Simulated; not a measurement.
Nudged elastic band run: C$_{2}$H$_{8}$AlFSi

Input file:

```yaml
crystal:
  periodic: [false, false, false]
  atoms:
    - { symbol: C, position_ang: [-1.534141, -0.743128, -0.700111] }
    - { symbol: C, position_ang: [-0.602348, -1.390392, 0.324876] }
    - { symbol: Al, position_ang: [0.971769, -0.359218, 0.898839] }
    - { symbol: Si, position_ang: [1.377033, 1.889588, -0.042741] }
    - { symbol: F, position_ang: [2.751053, 2.517827, 0.595599] }
    - { symbol: H, position_ang: [-1.009894, -0.507255, -1.640842] }
    - { symbol: H, position_ang: [-1.95902, 0.203869, -0.328629] }
    - { symbol: H, position_ang: [-2.385254, -1.39259, -0.964023] }
    - { symbol: H, position_ang: [-0.226522, -2.362622, -0.050304] }
    - { symbol: H, position_ang: [-1.160717, -1.662508, 1.2419] }
    - { symbol: H, position_ang: [1.985039, -0.969115, 1.968832] }
    - { symbol: H, position_ang: [1.544132, 1.880396, -1.534159] }
    - { symbol: H, position_ang: [0.269169, 2.860349, 0.245564] }
basis:
  gaussian: { orbitals: def2-SVP }
hamiltonian:
  xc: pbe0
neb:
  order_check: false
  images: 5
  f_tol: 0.05
  max_iterations: 60
  final_atoms:
    - { symbol: C, position_ang: [-1.56476834, -0.7199856, -0.65866854] }
    - { symbol: C, position_ang: [-0.65854943, -1.34370888, 0.40273141] }
    - { symbol: Al, position_ang: [0.97812668, -0.36523756, 0.88822936] }
    - { symbol: Si, position_ang: [1.4465561, 1.83315359, -0.13792132] }
    - { symbol: F, position_ang: [2.85292488, 2.43410757, 0.45663725] }
    - { symbol: H, position_ang: [-1.91405666, 0.28380525, -0.36364412] }
    - { symbol: H, position_ang: [-2.46535136, -1.32672557, -0.8520699] }
    - { symbol: H, position_ang: [-1.04545663, -0.60302118, -1.62447633] }
    - { symbol: H, position_ang: [-1.21785987, -1.50160894, 1.34637995] }
    - { symbol: H, position_ang: [-0.35417573, -2.36592645, 0.10536218] }
    - { symbol: H, position_ang: [1.99688743, -0.98399243, 1.9488854] }
    - { symbol: H, position_ang: [1.58714014, 1.77158652, -1.63081907] }
    - { symbol: H, position_ang: [0.37888179, 2.85275468, 0.13417473] }
  initial_path:
    images:
      - { positions_ang: [[-1.534141, -0.743128, -0.700111], [-0.602348, -1.390392, 0.324876], [0.971769, -0.359218, 0.898839], [1.377033, 1.889588, -0.042741], [2.751053, 2.517827, 0.595599], [-1.009894, -0.507255, -1.640842], [-1.95902, 0.203869, -0.328629], [-2.385254, -1.39259, -0.964023], [-0.226522, -2.362622, -0.050304], [-1.160717, -1.662508, 1.2419], [1.985039, -0.969115, 1.968832], [1.544132, 1.880396, -1.534159], [0.269169, 2.860349, 0.245564]] }
      - { positions_ang: [[-1.60225974, -0.78148715, -0.58352814], [-0.57166614, -1.44143771, 0.22434265], [0.89908359, -0.34154534, 0.90226762], [1.45931403, 1.7997077, -0.10245731], [2.70466041, 2.49916115, 0.64854671], [-1.19387925, -0.32787384, -1.4503463], [-2.0586181, 0.00261379, -0.03719907], [-2.40441351, -1.4304383, -0.93100006], [-0.01859081, -1.65722311, -0.32507932], [-1.02136713, -1.89922731, 1.07507506], [1.74744373, -0.84933937, 2.12293248], [1.78425045, 1.65688436, -1.49976888], [0.29634147, 2.73540613, -0.02898444]] }
      - { positions_ang: [[-1.67037848, -0.81984631, -0.46694528], [-0.54098428, -1.49248342, 0.1238093], [0.82639819, -0.32387268, 0.90569624], [1.54159505, 1.7098274, -0.16217362], [2.65826783, 2.48049531, 0.70149442], [-1.37786451, -0.14849268, -1.25985061], [-2.1582162, -0.19864143, 0.25423086], [-2.42357302, -1.4682866, -0.89797711], [0.18934037, -0.95182422, -0.59985464], [-0.88201726, -2.13594663, 0.90825011], [1.50984846, -0.72956373, 2.27703297], [2.0243689, 1.43337272, -1.46537877], [0.32351394, 2.61046325, -0.30353288]] }
      - { positions_ang: [[-1.73849722, -0.85820546, -0.35036242], [-0.51030242, -1.54352912, 0.02327595], [0.75371278, -0.30620001, 0.90912486], [1.62387608, 1.6199471, -0.22188993], [2.61187524, 2.46182946, 0.75444214], [-1.56184976, 0.03088849, -1.06935491], [-2.25781429, -0.39989664, 0.54566079], [-2.44273252, -1.5061349, -0.86495417], [0.39727156, -0.24642533, -0.87462996], [-0.7426674, -2.37266594, 0.74142517], [1.27225319, -0.6097881, 2.43113345], [2.26448736, 1.20986109, -1.43098865], [0.35068641, 2.48552038, -0.57808132]] }
      - { positions_ang: [[-1.6805876, -0.81213218, -0.45313112], [-0.55971809, -1.47692238, 0.14976111], [0.82851742, -0.32587919, 0.90215969], [1.56476942, 1.69101593, -0.19390039], [2.69222512, 2.45258883, 0.65517384], [-1.67925206, 0.11519407, -0.83411798], [-2.32699331, -0.70883962, 0.07975056], [-1.97697389, -1.20509699, -1.11812822], [-0.14110558, -0.66481986, -0.13429332], [-0.61317018, -2.37041944, 0.52940417], [1.51379794, -0.73452288, 2.2703841], [2.03870495, 1.3971029, -1.49759879], [0.36008487, 2.60793181, -0.34066263]] }
      - { positions_ang: [[-1.62267797, -0.76605889, -0.55589983], [-0.60913376, -1.41031563, 0.27624626], [0.90332205, -0.34555838, 0.89519453], [1.50566276, 1.76208476, -0.16591085], [2.772575, 2.4433482, 0.55590555], [-1.79665436, 0.19949966, -0.59888105], [-2.39617234, -1.0177826, -0.38615967], [-1.51121526, -0.90405908, -1.37130228], [-0.67948273, -1.0832144, 0.60604331], [-0.48367295, -2.36817295, 0.31738317], [1.75534268, -0.85925765, 2.10963475], [1.81292254, 1.58434471, -1.56420893], [0.36948333, 2.73034325, -0.10324395]] }
      - { positions_ang: [[-1.56476834, -0.7199856, -0.65866854], [-0.65854943, -1.34370888, 0.40273141], [0.97812668, -0.36523756, 0.88822936], [1.4465561, 1.83315359, -0.13792132], [2.85292488, 2.43410757, 0.45663725], [-1.91405666, 0.28380525, -0.36364412], [-2.46535136, -1.32672557, -0.8520699], [-1.04545663, -0.60302118, -1.62447633], [-1.21785987, -1.50160894, 1.34637995], [-0.35417573, -2.36592645, 0.10536218], [1.99688743, -0.98399243, 1.9488854], [1.58714014, 1.77158652, -1.63081907], [0.37888179, 2.85275468, 0.13417473]] }
```

Run as:

```bash
$ dft run input.yaml --threads 2 --pin off --max-ram 3072MiB --backend cpu --events-out ev --progress --plain --runs-dir out
```

Output, in part (warnings, iteration lines):

```
NEB end point (image 0): max|allowed force component| = 1.084e-2 eV/Å (the criterion of neb.relax_end_points is 1.000e-2)
NEB end point (image 6): max|allowed force component| = 1.813e-2 eV/Å (the criterion of neb.relax_end_points is 1.000e-2)
NEB iter   1: max|band force component| = 1.462e2 eV/Å  barrier→ = 38.2353 eV  barrier← = 38.2352 eV  Δτ_max = 0.2000 Å  (186 SCF iters)
NEB iter   2: max|band force component| = 5.729e1 eV/Å  barrier→ = 17.2355 eV  barrier← = 17.2354 eV  Δτ_max = 0.2000 Å  (149 SCF iters)
NEB iter   3: max|band force component| = 3.389e1 eV/Å  barrier→ = 9.5338 eV  barrier← = 9.5337 eV  Δτ_max = 0.2000 Å  (146 SCF iters)
NEB iter   4: max|band force component| = 1.575e1 eV/Å  barrier→ = 3.5474 eV  barrier← = 3.5472 eV  Δτ_max = 0.1997 Å  (137 SCF iters)
NEB iter   5: max|band force component| = 7.291e0 eV/Å  barrier→ = 1.9418 eV  barrier← = 1.9417 eV  Δτ_max = 0.2000 Å  (138 SCF iters)
NEB iter   6: max|band force component| = 3.610e0 eV/Å  barrier→ = 2.0777 eV  barrier← = 2.0776 eV  Δτ_max = 0.2000 Å  (132 SCF iters)
NEB iter   7: max|band force component| = 1.940e0 eV/Å  barrier→ = 2.0284 eV  barrier← = 2.0283 eV  Δτ_max = 0.2000 Å  (137 SCF iters)
NEB iter   8: max|band force component| = 1.245e0 eV/Å  barrier→ = 2.0235 eV  barrier← = 2.0234 eV  Δτ_max = 0.2000 Å  (137 SCF iters)
NEB iter   9: max|band force component| = 1.614e0 eV/Å  barrier→ = 2.2717 eV  barrier← = 2.2716 eV  Δτ_max = 0.2000 Å  (135 SCF iters)
NEB iter  10: max|band force component| = 2.331e0 eV/Å  barrier→ = 2.4892 eV  barrier← = 2.4890 eV  Δτ_max = 0.2000 Å  (134 SCF iters)
NEB iter  11: max|band force component| = 2.694e0 eV/Å  barrier→ = 2.9409 eV  barrier← = 2.9408 eV  Δτ_max = 0.2000 Å  (135 SCF iters)
NEB iter  12: max|band force component| = 2.597e0 eV/Å  barrier→ = 3.3443 eV  barrier← = 3.3442 eV  Δτ_max = 0.2000 Å  (134 SCF iters)
NEB iter  13: max|band force component| = 2.253e0 eV/Å  barrier→ = 3.8130 eV  barrier← = 3.8129 eV  Δτ_max = 0.1838 Å  (134 SCF iters)
NEB iter  14: max|band force component| = 1.640e0 eV/Å  barrier→ = 3.6982 eV  barrier← = 3.6980 eV  Δτ_max = 0.1997 Å  (138 SCF iters)
NEB iter  15: max|band force component| = 8.147e-1 eV/Å  barrier→ = 3.2854 eV  barrier← = 3.2853 eV  Δτ_max = 0.2000 Å  (137 SCF iters)
NEB iter  16: max|band force component| = 5.776e-1 eV/Å  barrier→ = 3.1152 eV  barrier← = 3.1151 eV  Δτ_max = 0.1987 Å  (138 SCF iters)
NEB iter  17: max|band force component| = 1.193e0 eV/Å  barrier→ = 2.8984 eV  barrier← = 2.8983 eV  Δτ_max = 0.1000 Å  (142 SCF iters)
NEB iter  18: max|band force component| = 1.006e0 eV/Å  barrier→ = 2.7341 eV  barrier← = 2.7340 eV  Δτ_max = 0.1001 Å  (134 SCF iters)
NEB iter  19: max|band force component| = 7.874e-1 eV/Å  barrier→ = 2.4794 eV  barrier← = 2.4793 eV  Δτ_max = 0.1005 Å  (131 SCF iters)
NEB iter  20: max|band force component| = 7.183e-1 eV/Å  barrier→ = 2.1944 eV  barrier← = 2.1943 eV  Δτ_max = 0.1004 Å  (131 SCF iters)
NEB iter  21: max|band force component| = 5.486e-1 eV/Å  barrier→ = 1.8999 eV  barrier← = 1.8998 eV  Δτ_max = 0.1003 Å  (130 SCF iters)
NEB iter  22: max|band force component| = 1.451e0 eV/Å  barrier→ = 1.6602 eV  barrier← = 1.6601 eV  CI = image 4  Δτ_max = 0.0999 Å  (129 SCF iters)
NEB iter  23: max|band force component| = 1.458e0 eV/Å  barrier→ = 1.6185 eV  barrier← = 1.6183 eV  CI = image 4  Δτ_max = 0.1977 Å  (127 SCF iters)
NEB iter  24: max|band force component| = 1.404e0 eV/Å  barrier→ = 1.5364 eV  barrier← = 1.5363 eV  CI = image 4  Δτ_max = 0.1987 Å  (123 SCF iters)
NEB iter  25: max|band force component| = 1.451e0 eV/Å  barrier→ = 1.4071 eV  barrier← = 1.4069 eV  CI = image 4  Δτ_max = 0.1985 Å  (133 SCF iters)
NEB iter  26: max|band force component| = 1.651e0 eV/Å  barrier→ = 1.3460 eV  barrier← = 1.3459 eV  CI = image 4  Δτ_max = 0.1983 Å  (133 SCF iters)
NEB iter  27: max|band force component| = 1.877e0 eV/Å  barrier→ = 1.3068 eV  barrier← = 1.3067 eV  CI = image 4  Δτ_max = 0.1981 Å  (131 SCF iters)
NEB iter  28: max|band force component| = 2.081e0 eV/Å  barrier→ = 1.3774 eV  barrier← = 1.3773 eV  CI = image 4  Δτ_max = 0.1983 Å  (134 SCF iters)
NEB iter  29: max|band force component| = 2.358e0 eV/Å  barrier→ = 1.2398 eV  barrier← = 1.2397 eV  CI = image 4  Δτ_max = 0.1991 Å  (126 SCF iters)
NEB iter  30: max|band force component| = 2.538e0 eV/Å  barrier→ = 1.1045 eV  barrier← = 1.1043 eV  CI = image 4  Δτ_max = 0.1993 Å  (132 SCF iters)
NEB iter  31: max|band force component| = 2.644e0 eV/Å  barrier→ = 0.9680 eV  barrier← = 0.9679 eV  CI = image 4  Δτ_max = 0.1992 Å  (132 SCF iters)
NEB iter  32: max|band force component| = 2.642e0 eV/Å  barrier→ = 0.8626 eV  barrier← = 0.8625 eV  CI = image 4  Δτ_max = 0.1981 Å  (127 SCF iters)
NEB iter  33: max|band force component| = 2.563e0 eV/Å  barrier→ = 0.7950 eV  barrier← = 0.7949 eV  CI = image 4  Δτ_max = 0.1986 Å  (129 SCF iters)
NEB iter  34: max|band force component| = 2.574e0 eV/Å  barrier→ = 1.0383 eV  barrier← = 1.0382 eV  CI = image 4  Δτ_max = 0.1981 Å  (132 SCF iters)
NEB iter  35: max|band force component| = 2.401e0 eV/Å  barrier→ = 1.0847 eV  barrier← = 1.0846 eV  CI = image 4  Δτ_max = 0.1982 Å  (136 SCF iters)
NEB iter  36: max|band force component| = 2.105e0 eV/Å  barrier→ = 1.0849 eV  barrier← = 1.0847 eV  CI = image 4  Δτ_max = 0.1986 Å  (138 SCF iters)
NEB iter  37: max|band force component| = 1.674e0 eV/Å  barrier→ = 1.0691 eV  barrier← = 1.0689 eV  CI = image 4  Δτ_max = 0.2000 Å  (133 SCF iters)
NEB iter  38: max|band force component| = 1.381e0 eV/Å  barrier→ = 1.0504 eV  barrier← = 1.0503 eV  CI = image 4  Δτ_max = 0.2000 Å  (135 SCF iters)
NEB iter  39: max|band force component| = 1.271e0 eV/Å  barrier→ = 1.0441 eV  barrier← = 1.0439 eV  CI = image 4  Δτ_max = 0.2000 Å  (133 SCF iters)
NEB iter  40: max|band force component| = 1.151e0 eV/Å  barrier→ = 1.0682 eV  barrier← = 1.0681 eV  CI = image 4  Δτ_max = 0.2000 Å  (136 SCF iters)
NEB iter  41: max|band force component| = 1.330e0 eV/Å  barrier→ = 1.3179 eV  barrier← = 1.3177 eV  CI = image 4  Δτ_max = 0.1995 Å  (131 SCF iters)
NEB iter  42: max|band force component| = 1.349e0 eV/Å  barrier→ = 1.5412 eV  barrier← = 1.5411 eV  CI = image 4  Δτ_max = 0.2000 Å  (132 SCF iters)
NEB iter  43: max|band force component| = 1.329e0 eV/Å  barrier→ = 1.6829 eV  barrier← = 1.6828 eV  CI = image 4  Δτ_max = 0.2000 Å  (131 SCF iters)
NEB iter  44: max|band force component| = 1.303e0 eV/Å  barrier→ = 1.7735 eV  barrier← = 1.7734 eV  CI = image 4  Δτ_max = 0.2000 Å  (130 SCF iters)
NEB iter  45: max|band force component| = 1.298e0 eV/Å  barrier→ = 1.8093 eV  barrier← = 1.8091 eV  CI = image 4  Δτ_max = 0.1994 Å  (129 SCF iters)
NEB iter  46: max|band force component| = 1.254e0 eV/Å  barrier→ = 1.7926 eV  barrier← = 1.7925 eV  CI = image 4  Δτ_max = 0.2000 Å  (131 SCF iters)
NEB iter  47: max|band force component| = 1.349e0 eV/Å  barrier→ = 1.8962 eV  barrier← = 1.8961 eV  CI = image 4  Δτ_max = 0.1996 Å  (131 SCF iters)
NEB iter  48: max|band force component| = 1.609e0 eV/Å  barrier→ = 1.8478 eV  barrier← = 1.8477 eV  CI = image 4  Δτ_max = 0.2000 Å  (132 SCF iters)
NEB iter  49: max|band force component| = 1.920e0 eV/Å  barrier→ = 1.8038 eV  barrier← = 1.8037 eV  CI = image 4  Δτ_max = 0.2000 Å  (136 SCF iters)
NEB iter  50: max|band force component| = 2.273e0 eV/Å  barrier→ = 1.8880 eV  barrier← = 1.8879 eV  CI = image 4  Δτ_max = 0.1999 Å  (134 SCF iters)
NEB iter  51: max|band force component| = 2.830e0 eV/Å  barrier→ = 2.3106 eV  barrier← = 2.3105 eV  CI = image 4  Δτ_max = 0.1998 Å  (134 SCF iters)
NEB iter  52: max|band force component| = 3.551e0 eV/Å  barrier→ = 2.9147 eV  barrier← = 2.9146 eV  CI = image 4  Δτ_max = 0.1986 Å  (135 SCF iters)
NEB iter  53: max|band force component| = 3.589e0 eV/Å  barrier→ = 3.2149 eV  barrier← = 3.2148 eV  CI = image 4  Δτ_max = 0.1989 Å  (135 SCF iters)
NEB iter  54: max|band force component| = 3.508e0 eV/Å  barrier→ = 3.0692 eV  barrier← = 3.0691 eV  CI = image 4  Δτ_max = 0.1992 Å  (135 SCF iters)
NEB iter  55: max|band force component| = 3.237e0 eV/Å  barrier→ = 2.9153 eV  barrier← = 2.9152 eV  CI = image 4  Δτ_max = 0.2000 Å  (135 SCF iters)
NEB iter  56: max|band force component| = 3.066e0 eV/Å  barrier→ = 2.8157 eV  barrier← = 2.8156 eV  CI = image 4  Δτ_max = 0.2000 Å  (131 SCF iters)
NEB iter  57: max|band force component| = 3.000e0 eV/Å  barrier→ = 3.6760 eV  barrier← = 3.6759 eV  CI = image 4  Δτ_max = 0.1993 Å  (135 SCF iters)
NEB iter  58: max|band force component| = 3.197e0 eV/Å  barrier→ = 3.8890 eV  barrier← = 3.8889 eV  CI = image 4  Δτ_max = 0.1992 Å  (136 SCF iters)
NEB iter  59: max|band force component| = 2.859e0 eV/Å  barrier→ = 3.7055 eV  barrier← = 3.7054 eV  CI = image 4  Δτ_max = 0.1992 Å  (133 SCF iters)
NEB iter  60: max|band force component| = 2.085e0 eV/Å  barrier→ = 3.3925 eV  barrier← = 3.3924 eV  CI = image 4  Δτ_max = 0.1994 Å  (135 SCF iters)
Error: NEB band did not converge after 60 iterations: max|band force component| = 2.08e0 eV/Å (threshold 5.0e-2); raise `neb.max_iterations` in a new run, which can start from the last band evaluated (`neb.initial_path`, with `crystal.atoms` and `neb.final_atoms` set to its first and last images), …
```

The run ended unconverged. The band didn't meet its force threshold, so its energies are provisional: the largest band force was still 2.08 eV/Å, and over the last iterations the top moved between 3.39 and 3.89 eV. Neighbouring images lie up to 4.0 Å apart, so the band is torn or far too coarse.

Final band:

```
image  path coordinate (Å)  energy (eV)
    0                 0.00         0.00
    1                 3.51         0.06
    2                 7.03         0.38
    3                11.01         0.02
    4                15.00         3.39
    5                18.25         0.01
    6                21.50         0.00
```

Time of the run: 12 min on 2 threads of Intel(R) Xeon(R) 6975P-C (Granite Rapids) (shared host), peak memory 0.29 GiB.
